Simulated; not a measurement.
Exchange energies: the exact (Fock) value of the Kohn-Sham orbitals and density-functional approximations, as 100 (|E| - |E exact|)/|E exact|, negative where the magnitude is too small. Species: Lr62+ [Kr] 4d5; Mo [Kr] 4d5 5s1. Method: non-relativistic Kohn-Sham, exchange-only PBE, spin-polarised, spherical densities, point nucleus; computed with a radial shooting solver on a logarithmic mesh with Libxc functionals. Every spin shell is full or empty, so the densities are truly spherical. Functionals are evaluated on that one density, not self-consistently.

functional          Lr62+        Mo
exact (hartree)  -373.050  -119.742
LDA                 -4.45     -5.17
B88                 +0.08     +0.08
revPBE              -0.23     -0.22
OPTX                +1.66     +1.08
AM05                -4.10     -4.78
B86b                +0.01     +0.06
EV93                -0.27     -0.14
r2SCAN              -0.19     -0.03
MS2                 -0.64     -0.47
TASK                -1.97     -2.31

Timing: of two timed runs behind this, the shorter took 0.18 s of wall time and the longer 0.21 s, on one thread (processor not recorded).
